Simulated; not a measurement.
Hg4+, configuration [Xe] 4f14 5d6 5f2 (not the ground configuration). Method: Dirac Kohn-Sham, PBEsol, spin-unpolarised, spherical densities, point nucleus; open shells fill j = l - 1/2 first; computed with a radial shooting solver on a logarithmic mesh with Libxc functionals.

Normalised radial functions P(r) = r R(r) (large component), r in bohr:

```
   r/bohr * 6p1/2 (the largest magnitude, 0.779, reaches the edge; | marks zero)
 0.001564                             *
 0.002103                             *
 0.002849                             *
 0.003862                             |*
 0.005234                             |*
 0.007093                             |*
 0.009613                             | *
  0.01292                             |  *
  0.01752                             |   *
  0.02374                             |   *
  0.03217                             |    *
   0.0436                             |   *
  0.05909                             |*
  0.07945                          *  |
   0.1077                       *     |
   0.1459                       *     |
   0.1978                             |*
    0.268                             |       *
   0.3633                             |       *
   0.4923                          *  |
   0.6619                *            |
   0.8971                 *           |
    1.216                             |    *
    1.648                             |                     *
    2.233                             |                          *
    3.026                             |                 *
    4.069                             |      *
    5.514                             |*
    7.474                             *
```

6p1/2 (empty): eigenvalue -41.128 eV, 4 radial nodes at r = 0.0655, 0.193, 0.462, 1.13 bohr, <r> = 2.28 bohr, 90 % of the charge inside 3.24 bohr.

Cost: the run behind this took 0.42 s on one thread (processor not recorded).
